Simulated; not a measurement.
Values are calculated unless marked as measured or tabulated.
Q: Level of theory: non-relativistic Kohn-Sham, PBE, spin-polarised, spherical densities, point nucleus; open shells are filled with parallel spins first (spin-orbit coupling, left out, can overturn this in heavy ions) (a radial shooting solver on a logarithmic mesh with Libxc functionals). Response by self-consistent Sternheimer equations with the Hartree and adiabatic LDA kernel. For heavy and open-shell atoms this level of theory can miss by tens of per cent. Estimate the static dipole polarisabilities of Ni+ ([Ar] 3d9) and Ga ([Ar] 3d10 4s2 4p1) and the C6 coefficients of the three pairs.

A: alpha = 9.292 and 63.96 bohr^3; C6 = 32.27 (Ni+-Ni+), 117.7 (Ni+-Ga), 534.1 (Ga-Ga) hartree bohr^6.

Of two timed runs behind this, the shorter needed 1.3 s of wall time and the longer 1.6 s, on one thread (processor not recorded).
